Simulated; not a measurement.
Basis sets compared for BMe2(SiH3) (C₂H₉BSi). Charge 0, multiplicity 1. Geometry PBE-D4/def2-SVP. The program on 4 threads of Arm Neoverse V2 on a shared host; times are rough, and most runs start from earlier orbitals.

```xyz
13

B    -0.1065   -0.0465    0.1556
C    -1.5785   -0.5896    0.1427
H    -1.9206   -1.0478    1.0940
H    -1.8291   -1.2495   -0.7125
H    -2.2056    0.3251   -0.0097
C     0.6575    0.1941    1.5068
H     1.1559   -0.7880    1.7074
H    -0.0052    0.3764    2.3791
H     1.4722    0.9451    1.4855
Si    0.8662    0.3716   -1.5908
H     1.1793    1.8493   -1.6749
H     0.1134   -0.0013   -2.8450
H     2.2009   -0.3390   -1.6381
```

B3LYP takes the VWN-RPA correlation.

Binding counts from free atoms (B doublet, C triplet, H doublet, Si triplet) in the same basis, without a counterpoise term.

```csv
level,functions,energy (Eh),HOMO (eV),LUMO (eV),binding per atom (eV),wall time
HF/6-31G,58,-394.4807,-10.43,2.59,2.71,0.2 s
HF/def2-TZVP,184,-394.6272,-10.49,2.24,2.85,0.65 s
PBE-D4/def2-SVP,105,-395.4735,-6.36,-2.22,3.72,0.7 s
PBE-D4/def2-TZVP,184,-395.6891,-6.43,-2.32,3.70,1.1 s
r2SCAN-D4/def2-TZVP,184,-395.9034,-6.66,-2.01,3.68,2.2 s
B3LYP-D4/6-31G,58,-395.9331,-7.35,-1.15,3.60,0.6 s
B3LYP-D4/def2-TZVP,184,-396.0529,-7.45,-1.54,3.68,1.4 s
PBE0-D4/def2-SVP,105,-395.5341,-7.60,-1.30,3.70,0.7 s
PBE0-D4/def2-TZVP,184,-395.7448,-7.62,-1.36,3.68,1.6 s
```

(1) Estimate the rows for PBE-D4/def2-TZVPD, r2SCAN-D4/def2-TZVPD, PBE0-D4/def2-TZVPD.

Answers

(1) 
```csv
level,functions,energy (Eh),HOMO (eV),LUMO (eV),binding per atom (eV),wall time
PBE-D4/def2-TZVPD,235,-395.6898,-6.45,-2.35,3.70,1.8 s
r2SCAN-D4/def2-TZVPD,235,-395.9038,-6.67,-2.02,3.68,3.3 s
PBE0-D4/def2-TZVPD,235,-395.7452,-7.63,-1.38,3.68,2.2 s
```
